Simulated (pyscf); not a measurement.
PySCF, gas phase, ωB97X-D3(BJ)/def2-SVP geometries. MP2 and CC: frozen core, UHF for open shells. ΔMP2 is the change of the MP2 total energy from the triple- to the quadruple-zeta basis.

**Question.** `[SiH2]=[As][AsH2]` -> `[SiH2]1[AsH][AsH]1`
Surface: singlet. Broken: As–H. Formed: As–H, As–Si. Give ΔE‡ and ΔE from CCSD(T)/def2-TZVPP + ΔMP2(QZVPP), relative to the reactant's lowest minimum found.

**Answer.** ΔE‡ = 40.9 kcal/mol, ΔE = -19.6 kcal/mol. Zero-point energy shifts the barrier by -1.7 kcal/mol. It is a rearrangement, with an imaginary mode of 791i cm⁻¹. On the product side the descent ends in the cis ring, with both As–H bonds on the same face (no frequency run), 1.9 kcal/mol over the lowest minimum found, the trans ring, to which ΔE refers, and 66.8 kcal/mol under the saddle at ωB97X-D3(BJ)/def2-TZVP. At ωB97X-D3(BJ)/def2-TZVP the barrier from the zero used here is 45.6 kcal/mol. One saddle was located; it need not be the lowest between these sides. The CCSD(T) − MP2 part came from the unnamed code, without density fitting, on the same reference. The frozen core leaves the outer d or s,p core shells of the metals and heavy elements correlated in the MP2 and CC values, and def2-TZVPP describes them poorly, which can shift differences by a few kcal/mol. Elements up to Kr have no core potential and no relativistic terms here.
